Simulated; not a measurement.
Consider the redistribution: `CN(C)[Si]Br` + `[CH3][Cd][SH]` → `C[Si]Br` + `C[N](C)[Cd][SH]`.

Computed with an electronic-structure code on PBE0-D4/def2-TZVP structures; ΔE is electronic, products minus reactants. CCSD(T)/CBS is the MP2 limit (def2-TZVPP, def2-QZVPP) plus CCSD(T) − MP2 in def2-TZVPP, frozen cores. DFT in def2-TZVPP. Elements past krypton have def2 core potentials. For Br, Cd outer-core shells are correlated without core-valence functions, which leaves a few kJ/mol of doubt a bond. Scalar relativity is left out up to krypton. One conformer a species, not always the lowest.

Task: Is it downhill or uphill in electronic energy at CCSD(T)/CBS, and by how much? (An estimate is asked.)

Result: The calculation gave: Uphill: ΔE = +140.7 kJ/mol.

Task: What do these levels give: B2PLYP, MP2/def2-TZVPP, CCSD/def2-TZVPP, CCSD(T)/def2-TZVPP, MP2/def2-QZVPP, CCSD/CBS(def2)? (An estimate is asked.)

Result: Computed: B2PLYP 141.0, MP2/def2-TZVPP 149.3, CCSD/def2-TZVPP 138.1, CCSD(T)/def2-TZVPP 140.8, MP2/def2-QZVPP 148.6, CCSD/CBS(def2) 138.0 kJ/mol.

Largest T1 diagnostic among the species: 0.014.

In def2-TZVPP, CCSD(T) changes the Hartree–Fock value by +10.7 kJ/mol (the triples alone add +2.7 kJ/mol) and MP2 changes it by +19.1 kJ/mol. The D4 term adds +3.1 kJ/mol with B3LYP and +1.6 kJ/mol with PBE0; it sums over pairs of atoms, weighted by their polarisabilities, and B3LYP, whose exchange is more repulsive, gets the larger term.

B3LYP here is the variant with VWN-RPA as its local correlation; programs differ in this.

Wall times of runs on species here (6 to 12 atoms): PBE0-D4/def2-TZVPP single point (4 runs), 3.2 to 4.1 s each on 2 to 4 threads, plus one NVIDIA H100 GPU for one of the runs; PBE0-D4/def2-TZVP vibrational analysis (3 runs), 76 s to 3.2 min each on 2 to 4 threads. They ran on AMD EPYC 7R13 or Arm Neoverse V2 (where recorded). Some hosts and some GPUs were shared, and the program was a development build.
